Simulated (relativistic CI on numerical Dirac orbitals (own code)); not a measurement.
Line list: Electric-dipole lines, Cn11+

These numbers are calculated, not measured: Dirac-Coulomb-Breit CI, KLI orbitals optimised for each configuration, model QED, unscaled Slater integrals (own radial code, finite nucleus).

CI space (outside the closed core [Xe] 4f14 5d10): 5f14 6s2 6p6 6d, 5f14 6s2 6p6 7s, 5f14 6s2 6p6 6f, 5f14 6s2 6p5 6d2, 5f14 6s2 6p6 7p, 5f14 6s2 6p6 6g, 5f14 6s2 6p6 7d, 5f14 6s2 6p6 5g, 5f14 6s2 6p6 8s, 5f13 6s2 6p6 6d2, 5f14 6s 6p6 6d2, 5f14 6s2 6p6 8p, 5f14 6s2 6p5 6d 7s. Double excitations out of closed p, d and f shells are left out; levels of such configurations are missing from the list, as are those of other unlisted configurations, and high levels can miss mixing partners.

| λ vac (Å) | Lower | Upper | A (s⁻¹) | gf | Branching (%) |
| --- | --- | --- | --- | --- | --- |
| 113.01 | 5f14 6s2 6p6 6d 2D_3/2 [1] | 5f14 6s2 6p5 6d2 2D°_3/2 [149] | 1.36e+12 | 1.04e+01 | 99.6 |
| 113.96 | 5f14 6s2 6p6 6d 2D_5/2 [2] | 5f14 6s2 6p5 6d2 2P°_3/2 [155] | 6.20e+11 | 4.83e+00 | 99.9 |
| 114.00 | 5f14 6s2 6p6 6d 2D_5/2 [2] | 5f14 6s2 6p5 6d2 2F°_7/2 [154] | 7.41e+11 | 1.15e+01 | 99.9 |
| 114.63 | 5f14 6s2 6p6 6d 2D_3/2 [1] | 5f14 6s2 6p5 6d2 4D°_1/2 [147] | 5.75e+11 | 2.27e+00 | 99.9 |
| 114.67 | 5f14 6s2 6p6 6d 2D_5/2 [2] | 5f14 6s2 6p5 6d2 2P°_3/2 [152] | 3.11e+11 | 2.45e+00 | 97.0 |
| 114.81 | 5f14 6s2 6p6 7s 2S_1/2 [3] | 5f14 6s2 6p5 6d 7s 2P°_1/2 [161] | 8.29e+11 | 3.28e+00 | 95.3 |
| 114.83 | 5f14 6s2 6p6 7s 2S_1/2 [3] | 5f14 6s2 6p5 6d 7s 2P°_3/2 [160] | 5.94e+11 | 4.70e+00 | 93.3 |
| 114.88 | 5f14 6s2 6p6 6d 2D_5/2 [2] | 5f14 6s2 6p5 6d2 2D°_5/2 [151] | 1.09e+12 | 1.29e+01 | 100.0 |
| 116.33 | 5f14 6s2 6p6 6d 2D_5/2 [2] | 5f14 6s2 6p5 6d2 4D°_7/2 [150] | 2.21e+11 | 3.59e+00 | 100.0 |
| 120.71 | 5f14 6s2 6p6 6d 2D_3/2 [1] | 5f14 6s2 6p5 6d2 4G°_5/2 [140] | 3.27e+11 | 4.29e+00 | 99.9 |
| 127.24 | 5f14 6s2 6p5 6d2 2H°_11/2 [25] | 5f14 6s 6p6 6d2 2G_9/2 [177] | 3.15e+11 | 7.64e+00 | 58.4 |
| 127.37 | 5f14 6s2 6p5 6d2 4G°_11/2 [16] | 5f14 6s 6p6 6d2 4F_9/2 [172] | 3.14e+11 | 7.64e+00 | 57.5 |
| 128.30 | 5f14 6s2 6p5 6d2 4G°_9/2 [13] | 5f14 6s 6p6 6d2 4F_7/2 [169] | 3.05e+11 | 6.02e+00 | 56.0 |
| 128.76 | 5f14 6s2 6p5 6d2 4G°_7/2 [8] | 5f14 6s 6p6 6d2 4F_5/2 [167] | 3.21e+11 | 4.79e+00 | 59.0 |
| 138.68 | 5f14 6s2 6p6 6d 2D_3/2 [1] | 5f13 6s2 6p6 6d2 4G°_5/2 [94] | 1.67e+11 | 2.89e+00 | 99.9 |
| 138.92 | 5f14 6s2 6p6 6d 2D_5/2 [2] | 5f13 6s2 6p6 6d2 2D°_5/2 [125] | 2.19e+11 | 3.81e+00 | 99.8 |
| 139.27 | 5f14 6s2 6p6 6d 2D_5/2 [2] | 5f13 6s2 6p6 6d2 2F°_7/2 [124] | 2.57e+11 | 5.98e+00 | 100.0 |
| 140.09 | 5f14 6s2 6p6 6d 2D_3/2 [1] | 5f13 6s2 6p6 6d2 2F°_5/2 [90] | 1.43e+11 | 2.53e+00 | 99.9 |
| 140.66 | 5f14 6s2 6p6 6d 2D_3/2 [1] | 5f13 6s2 6p6 6d2 2D°_3/2 [89] | 1.72e+11 | 2.04e+00 | 98.7 |
| 163.46 | 5f14 6s2 6p6 6d 2D_3/2 [1] | 5f14 6s2 6p5 6d 7s 2F°_5/2 [45] | 1.63e+11 | 3.92e+00 | 100.0 |
| 165.07 | 5f14 6s2 6p6 6d 2D_5/2 [2] | 5f14 6s2 6p5 6d 7s 2F°_7/2 [56] | 8.11e+10 | 2.65e+00 | 100.0 |
| 187.21 | 5f14 6s2 6p6 6d 2D_3/2 [1] | 5f14 6s2 6p5 6d2 2F°_5/2 [32] | 3.20e+11 | 1.01e+01 | 97.8 |
| 188.60 | 5f14 6s2 6p6 6d 2D_3/2 [1] | 5f14 6s2 6p5 6d2 2P°_1/2 [31] | 2.16e+11 | 2.30e+00 | 99.8 |
| 189.40 | 5f14 6s2 6p6 7s 2S_1/2 [3] | 5f14 6s2 6p5 6d 7s 2P°_3/2 [88] | 3.04e+11 | 6.53e+00 | 86.3 |
| 191.24 | 5f14 6s2 6p6 6d 2D_5/2 [2] | 5f14 6s2 6p5 6d2 2D°_5/2 [36] | 2.34e+11 | 7.70e+00 | 94.2 |
| 192.13 | 5f14 6s2 6p6 6d 2D_5/2 [2] | 5f14 6s2 6p5 6d2 2P°_3/2 [35] | 1.96e+11 | 4.33e+00 | 99.2 |
| 196.59 | 5f14 6s2 6p6 6d 2D_3/2 [1] | 5f14 6s2 6p5 6d2 2D°_3/2 [30] | 1.68e+11 | 3.91e+00 | 99.6 |
| 198.22 | 5f14 6s2 6p6 6d 2D_5/2 [2] | 5f14 6s2 6p5 6d2 2F°_7/2 [34] | 1.80e+11 | 8.47e+00 | 100.0 |
| 340.66 | 5f14 6s2 6p6 7p 2P°_1/2 [4] | 5f14 6s2 6p6 7d 2D_3/2 [39] | 4.39e+10 | 3.05e+00 | 85.8 |
| 533.27 | 5f14 6s2 6p6 7p 2P°_3/2 [9] | 5f14 6s2 6p6 7d 2D_5/2 [43] | 2.23e+10 | 5.71e+00 | 81.4 |

Terms are leading LS components. Brackets give the number of a level in order of energy, since labels repeat. The list gives strong lines, with weight on those to low levels, without lines whose two gauges differ by over a factor of 2.5. Levels whose partners in the same complex of configurations lie outside the list can be far off, and so can their lines. Rates are taken at the computed energies, electric ones in the length gauge.

At this charge transitions that keep the count of f electrons are usually good to a few per cent. Terms inside the open d or f shell come out 10 to 20 % too wide with unscaled integrals. Levels and lines within the n = 5 or 6 shells can be off by up to 10 % or somewhat more, and those that change n by about 2 %, since core polarisation is missing. Levels that differ in their count of f electrons can be misplaced by several ten thousand cm⁻¹, since the correlation energy of f electrons is missing or only estimated; rates across such gaps can be off by orders of magnitude.

LS names give the leading component of a level, which can be under half, so a name can repeat, a term be missing and a line seem to break the LS rules.

The calculation behind this needed 2.6 s of wall time on one thread of Arm Neoverse N1. The host was shared with other jobs, which can slow a run.
